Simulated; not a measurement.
Isolated molecules relaxed with PBE0-D4/def2-TZVP; ΔE leaves out vibrations. CCSD(T)/CBS is the MP2 limit (def2-TZVPP, def2-QZVPP) plus CCSD(T) − MP2 in def2-TZVPP, frozen cores. Functionals use def2-TZVPP. B3LYP here is the variant with VWN-RPA as its local correlation; programs differ in this. Elements past krypton have def2 core potentials. For Sn outer-core shells are correlated without core-valence functions, which leaves a few kJ/mol of doubt a bond. Scalar relativity is left out up to krypton. One conformer a species, not always the lowest.

Reaction (formal exchange of groups at a B–Zn bond): `[F][Zn][BH][SiH3]` + `[CH3][SnH3]` → `[CH3][SnH2][BH][SiH3]` + `[F][ZnH]`

```csv
level,ΔE (kcal/mol),difference from CCSD(T)/CBS
PBE-D4,0.8,1.6
r2SCAN-D4,0.8,1.6
PBE0-D4,0.2,1.0
B3LYP-D4,0.6,1.4
ωB97X-V,0.6,1.4
ωB97M-V,0.7,1.5
B2PLYP,1.1,1.9
PBE,1.9,2.7
r2SCAN,1.1,1.9
PBE0,1.2,2.0
B3LYP,2.2,3.0
HF/def2-TZVPP,0.5,1.3
MP2/def2-TZVPP,-0.9,-0.1
SCS-MP2/def2-TZVPP,-0.5,0.3
CCSD/def2-TZVPP,-0.5,0.3
CCSD(T)/def2-TZVPP,-0.6,0.2
HF/def2-QZVPP,0.5,1.3
MP2/def2-QZVPP,-1.0,-0.2
SCS-MP2/def2-QZVPP,-0.6,0.2
HF/CBS(def2),0.5,1.3
MP2/CBS(def2),-1.1,-0.3
CCSD/CBS(def2),-0.7,0.1
CCSD(T)/CBS,-0.8,0
```

Largest T1 diagnostic among the species: 0.018.

The D4 term adds −1.6 kcal/mol with B3LYP and −1.0 kcal/mol with PBE0; it sums over pairs of atoms, weighted by their polarisabilities, and B3LYP, whose exchange is more repulsive, gets the larger term. In def2-TZVPP, CCSD(T) changes the Hartree–Fock value by −1.1 kcal/mol (the triples alone add −0.1 kcal/mol) and MP2 by −1.4 kcal/mol.

Wall times of runs on species here (3 to 13 atoms): PBE-D4/def2-TZVPP single point (4 runs), 0.86 to 3.9 s each; r2SCAN-D4/def2-TZVPP single point (4 runs), 1.5 to 6.5 s each; MP2/def2-QZVPP single point (2 runs), 4.7 to 32 s each; CCSD(T)/def2-TZVPP single point (2 runs), 12 s to 5.3 min each. They ran on 2 to 4 threads of various AMD EPYC and Arm Neoverse processors (where recorded). Some hosts were shared, and the program was a development build.
